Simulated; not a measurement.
Program: an electronic-structure code.

Input file:

```yaml
crystal:
  periodic: [false, false, false]
  atoms:
    - { symbol: W, position_ang: [-0.384278, -0.265776, -0.047889] }
    - { symbol: Cl, position_ang: [-0.913752, -0.750343, 2.174664] }
    - { symbol: O, position_ang: [1.563659, -0.143099, 0.287823] }
    - { symbol: H, position_ang: [2.041001, -0.992879, 0.206299] }
    - { symbol: O, position_ang: [-0.282164, 1.525758, 0.232488] }
    - { symbol: H, position_ang: [0.598248, 2.108962, 0.499819] }
    - { symbol: F, position_ang: [-2.209404, -0.472828, -0.441565] }
    - { symbol: F, position_ang: [0.107045, -2.090619, -0.256868] }
    - { symbol: F, position_ang: [-0.162454, -0.126067, -1.916529] }
    - { symbol: O, position_ang: [1.92433, 2.392574, 0.83016] }
    - { symbol: H, position_ang: [2.176181, 1.434387, 0.658273] }
    - { symbol: H, position_ang: [1.988187, 2.491529, 1.800623] }
basis:
  gaussian: { orbitals: def2-SVP }
hamiltonian:
  xc: pbe
neb:
  order_check: false
  images: 2
  f_tol: 0.05
  max_iterations: 8
  climbing: false
  final_atoms:
    - { symbol: W, position_ang: [0.40651884, 0.4863102, -0.24987561] }
    - { symbol: Cl, position_ang: [0.65930513, -0.07763822, 3.85475397] }
    - { symbol: O, position_ang: [2.16241449, -0.06150825, -0.67525303] }
    - { symbol: H, position_ang: [2.42647874, -0.71155101, -1.35639839] }
    - { symbol: O, position_ang: [0.4354412, 1.90297455, -1.49672103] }
    - { symbol: H, position_ang: [-0.34477429, 2.44553909, -1.72709393] }
    - { symbol: F, position_ang: [-1.44737741, 0.87079323, -0.09341474] }
    - { symbol: F, position_ang: [0.06000485, -0.91459145, 1.06628316] }
    - { symbol: F, position_ang: [-0.13492764, -0.87122, -1.46387229] }
    - { symbol: O, position_ang: [0.94589839, 1.48601708, 1.22400909] }
    - { symbol: H, position_ang: [0.99576719, 1.26667041, 2.19728331] }
  initial_path: idpp
```

Launched with:

```bash
$ dft run input.yaml --threads 4 --pin off --max-ram 5120MiB --backend cpu --events-out ev --progress --plain --runs-dir out
```

Problem. Does this input run?

Solution. The program refused the input.

```
Error: invalid value for `neb.final_atoms`: lists 11 atoms but crystal.atoms has 12 — the final endpoint must contain the same atoms in the same order
```

The PBE/def2-SVP path search behind this (12 atoms in its input) lasted 0.02 s of wall time on 4 threads of Arm Neoverse V2. The host was shared, so the time is rough. The program was a development build.
